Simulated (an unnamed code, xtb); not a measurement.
PBE against B3LYP (VWN5) for Si(Me)(OMe)3, multiplicity 1. Each level is taken at its own relaxed geometries (xtb for GFN2-xTB; the unnamed code for the rest; where no basis is named, def2-SVP; DFT functionals carry a dispersion term only where D3 is named).

The structure compared is the lowest at B3LYP (VWN5) among those that both levels reach and that pass the checks made (modes over 15 cm⁻¹, clear bonding, no singlet with degenerate open orbitals and, where defined, T1 under 0.022 for singlets or 0.03 for open shells and <S²> within 0.1 of the pure value). Its geometry at B3LYP (VWN5):

```xyz
20

C      1.2131    -2.0581     0.7026
O      0.1149    -1.2718     0.3070
Si     0.0680     0.3884     0.1614
C      0.5872     1.2433     1.7324
O     -1.4838     0.7296    -0.3035
C     -2.6775     0.0895     0.0840
O      1.0753     0.9368    -1.0321
C      0.9067     0.7307    -2.4189
H      2.1007    -1.8835     0.0660
H      1.5055    -1.8670     1.7531
H      0.9391    -3.1226     0.6190
H     -0.0156     0.8995     2.5888
H      0.4578     2.3330     1.6361
H      1.6478     1.0509     1.9622
H     -2.5493    -1.0038     0.1683
H     -3.4537     0.2934    -0.6721
H     -3.0447     0.4715     1.0555
H     -0.1024     1.0291    -2.7538
H      1.0614    -0.3284    -2.6971
H      1.6496     1.3395    -2.9592
```
Charge 0, spin multiplicity 1.

```
quantity                               GFN2-xTB     PBE  B3LYP (VWN5)  PBE − B3LYP (VWN5)
-------------------------------------  --------  ------  ------------  ------------------
mean C–H bond (Å)                         1.090   1.112         1.104              +0.008
mean C–Si bond (Å)                        1.896   1.866         1.862              +0.004
mean O–C bond (Å)                         1.402   1.414         1.409              +0.005
mean O–Si bond (Å)                        1.629   1.672         1.659              +0.013
highest mode (cm⁻¹)                        3061    3087          3128                 -40
harmonic zero-point energy (kcal/mol)    101.03  100.18        102.86               -2.68
```

The ab initio and DFT runs are restricted. B3LYP (VWN5) started from a stationary point reached with GFN2-xTB; PBE started from a stationary point reached with GFN2-xTB. Only some starts were tried; other isomers or loose complexes may lie lower. Modes are matched by rank, not by symmetry. 

B3LYP (VWN5) is itself an approximate functional, so these are differences between two approximations. Differences are taken before rounding.
Bonds are judged by distance (1.2 times the sum of covalent radii, 1.32 for bridging hydrogen, 1.5 where pieces are held stiffly; atoms across a flat four-ring of two O, N, S or halogen bridges, and doubly bridged s-block atoms, are not joined).
